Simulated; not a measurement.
Basis-set extrapolation for C2H8N2Si (`C=N[SiH2]NC`) (PBE0-D4/def2-TZVP geometry, frozen core, the Gaussian-basis code of the program). Multiplicity 1, RHF reference.

```tsv
	def2-TZVPP	def2-QZVPP
HF	-478.329548	-478.348193
MP2 correlation	-0.870387	-0.930143
CCSD(T) correlation	-0.954800	not run
```

Energies in hartree. Use E(X) = E(∞) + A·exp(−7.88·√X) for Hartree–Fock and E(X) = E(∞) + B·X^(−2.97) for correlation, with X = 3 and 4, and add CCSD(T) minus MP2 of the smaller set to the MP2 limit.

**Question.** What is the CCSD(T) energy at the basis-set limit?

**Answer.** HF limit: -478.348193 + (-0.018645) × 0.13774 = -478.35076. MP2 limit: -0.930143 + (-0.059756) × 0.74074 = -0.97441. Higher-order term: -0.954800 − (-0.870387) = -0.08441. Total: -479.40958 hartree, 78.6 kcal/mol below CCSD(T)/def2-TZVPP.

Wall-clock times of runs on this molecule (13 atoms): PBE0-D4/def2-TZVPP single point, 2.6 s; CCSD(T)/def2-TZVPP single point, 3.1 min. They ran on 4 threads of Arm Neoverse V2. The hosts were shared, so the times are rough. The program was a development build.
